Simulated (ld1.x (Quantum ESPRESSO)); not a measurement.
## Plane-wave convergence, TM potential for hydrogen

```
Element                 : hydrogen (H)
Generator               : ld1.x (Quantum ESPRESSO) 7.5
Type                    : norm-conserving Troullier–Martins (Kleinman–Bylander form)
Functional              : PBE
Relativity              : scalar-relativistic
Frozen core             : none
Valence charge          : 1
Reference configuration : 1s1
Partial waves           : 2p channel at 0.2 Ry: rc 0.80 bohr; 1s (bound): rc 0.70 bohr
Local potential         : the s channel
Core correction         : none
```

The pseudo-atom Hamiltonian at the reference potential is diagonalised in spherical Bessel functions j_l(qr) that vanish at 20 bohr, with q² up to the cutoff. All-electron valence levels (Ry): 1s -0.4772.

How do the lowest levels (Ry) of each channel move with the cutoff, and are there ghosts?

| cutoff (Ry) | p #1 | p #2 | s #1 | s #2 | d #1 | f #1 | f #2 | Σ f·Δε (mRy) |
| --- | --- | --- | --- | --- | --- | --- | --- | --- |
| 8 | 0.0294 | 0.1001 | -0.4139 | 0.0132 | 0.0773 | 0.1194 | 0.2591 | 63.3 |
| 15 | 0.0294 | 0.1000 | -0.4447 | 0.0115 | 0.0773 | 0.1194 | 0.2591 | 32.6 |
| 30 | 0.0294 | 0.1000 | -0.4661 | 0.0104 | 0.0773 | 0.1194 | 0.2591 | 11.1 |
| 45 | 0.0294 | 0.1000 | -0.4728 | 0.0101 | 0.0773 | 0.1194 | 0.2591 | 4.5 |
| 70 | 0.0294 | 0.1000 | -0.4762 | 0.0100 | 0.0773 | 0.1194 | 0.2591 | 1.0 |
| 100 | 0.0294 | 0.1000 | -0.4770 | 0.0099 | 0.0773 | 0.1194 | 0.2591 | 0.2 |
| 400 | 0.0294 | 0.1000 | -0.4772 | 0.0099 | 0.0773 | 0.1194 | 0.2591 | 0.0 |

Result: no extra level below or beside the all-electron valence levels (p, s, d, f tested); 10 mRy is reached at 35 Ry and 1 mRy at 80 Ry.

The run behind this took 0.26 s (wall time) on one thread (processor not recorded).
